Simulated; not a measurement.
Reactions of `OC1(F)C=C1`.

Calculated with an electronic-structure code (gas phase, PBE0-D4/def2-TZVP geometries, no zero-point term in ΔE). CBS: MP2 limit from def2 TZ/QZ plus the TZ coupled-cluster correction, frozen cores. This one scheme is used for every species, atoms too. Functionals use def2-TZVPP. No spin–orbit coupling; open shells (•) take unrestricted orbitals. Spin–orbit coupling would lower the free atoms: a little for C, F, O. For Br outer-core shells are correlated without core-valence functions, so the limit isn't a true one: a few kJ/mol of doubt a bond, and 10 to 20 or more in all where bonds break to atoms. Scalar relativity is left out up to krypton. Each species was taken in one conformer, which may not be the lowest.

```json
{"reaction": "`OC1(F)C=C1` + NH₃ → `NC1(O)C=C1` + H–F", "HF/CBS(def2) (kcal/mol)": "4.3", "CCSD/CBS(def2) (kcal/mol)": "-0.3", "ωB97X-V (kcal/mol)": "2.5"}
{"reaction": "`OC1(F)C=C1` → `FC1=COC1`", "HF/CBS(def2) (kcal/mol)": "3.0", "CCSD/CBS(def2) (kcal/mol)": "2.1", "ωB97X-V (kcal/mol)": "1.1"}
{"reaction": "`OC1(F)C=C1` → 3 C• + F• + 3 H• + O•", "HF/CBS(def2) (kcal/mol)": "547.6", "CCSD/CBS(def2) (kcal/mol)": "783.6", "ωB97X-V (kcal/mol)": "804.5"}
{"reaction": "`OC1(F)C=C1` → `C#COCF`", "HF/CBS(def2) (kcal/mol)": "2.1", "CCSD/CBS(def2) (kcal/mol)": "8.1", "ωB97X-V (kcal/mol)": "11.0"}
{"reaction": "`OC1(F)C=C1` + NH₃ → `NC1(F)C=C1` + H₂O", "HF/CBS(def2) (kcal/mol)": "-0.6", "CCSD/CBS(def2) (kcal/mol)": "-2.8", "ωB97X-V (kcal/mol)": "-1.7"}
{"reaction": "`OC1(F)C=C1` → `FC1C=CO1`", "HF/CBS(def2) (kcal/mol)": "-8.9", "CCSD/CBS(def2) (kcal/mol)": "-8.8", "ωB97X-V (kcal/mol)": "-9.3"}
{"reaction": "`OC1(F)C=C1` + HBr → `FC1(Br)C=C1` + H₂O", "HF/CBS(def2) (kcal/mol)": "4.5", "CCSD/CBS(def2) (kcal/mol)": "0.2", "ωB97X-V (kcal/mol)": "1.9"}
{"reaction": "`OC1(F)C=C1` → `OC1=C(F)C1`", "HF/CBS(def2) (kcal/mol)": "20.7", "CCSD/CBS(def2) (kcal/mol)": "19.6", "ωB97X-V (kcal/mol)": "18.5"}
{"reaction": "`OC1(F)C=C1` → `OCC#CF`", "HF/CBS(def2) (kcal/mol)": "8.4", "CCSD/CBS(def2) (kcal/mol)": "11.1", "ωB97X-V (kcal/mol)": "14.6"}
{"reaction": "`OC1(F)C=C1` → `C=C=C(O)F`", "HF/CBS(def2) (kcal/mol)": "-9.6", "CCSD/CBS(def2) (kcal/mol)": "-7.2", "ωB97X-V (kcal/mol)": "-5.6"}
```

(1) Give the CCSD(T)/CBS values in the same order. (Best estimate.)

Largest T1 diagnostic: 0.014, for `FC1C=CO1`.

## Answers

(1) The calculation gave: -0.8, 1.3, 800.9, 8.4, -2.8, -9.4, -0.6, 19.0, 11.3, -7.7 kcal/mol.

Wall times of runs on species here (2 to 10 atoms): PBE0-D4/def2-TZVPP single point (14 runs), 0.15 to 3.3 s each; wB97X-V/def2-TZVPP single point (14 runs), 0.4 to 9 s each; PBE0-D4/def2-TZVP relaxation (14 runs), 0.76 to 34 s each; CCSD(T)/def2-TZVPP single point (14 runs), 0.25 s to 2.1 min each; PBE0-D4/def2-TZVP vibrational analysis (14 runs), 0.8 s to 3.5 min each. They ran on 2 to 4 threads of various AMD EPYC, Arm Neoverse and Intel Xeon processors (where recorded). Some hosts were shared, so the times are rough. The program was a development build.
